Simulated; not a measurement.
Results of a calculation; reference values are marked as such.
Al III, 11 electrons, occupied as [Ne] 3s1.

Level of theory: Dirac Kohn-Sham, OLYP, spin-unpolarised, spherical densities, finite nucleus; Fermi nuclear charge, rms radius 3.061 fm (a radial shooting solver on a logarithmic mesh with Libxc functionals).

Energy parts (hartree):
| part | energy |
|---|---|
| total | -241.92044 |
| kinetic | 242.48660 |
| electron-nucleus | -570.50844 |
| Hartree | 104.25650 |
| exchange-correlation | -18.15510 |

Orbitals (lengths in bohr, moments of r in powers of bohr; r(max) is where P^2 peaks):
| orbital | occ. | eigenvalue (hartree) | <r^4> | r(max) |
|---|---|---|---|---|
| 1s1/2 | 2 | -56.30765 | 0.0009819 | 0.07837 |
| 2s1/2 | 2 | -4.75686 | 0.4030 | 0.4963 |
| 2p1/2 | 2 | -3.34378 | 0.4630 | 0.4277 |
| 2p3/2 | 4 | -3.32747 | 0.4691 | 0.4292 |
| 3s1/2 | 1 | -0.85874 | 52.22 | 1.921 |

The highest occupied level is 3s1/2 at -23.368 eV. The electron density at the nucleus is 1499 e/bohr^3.

The run behind this took 0.07 s of wall time on one thread (processor not recorded).
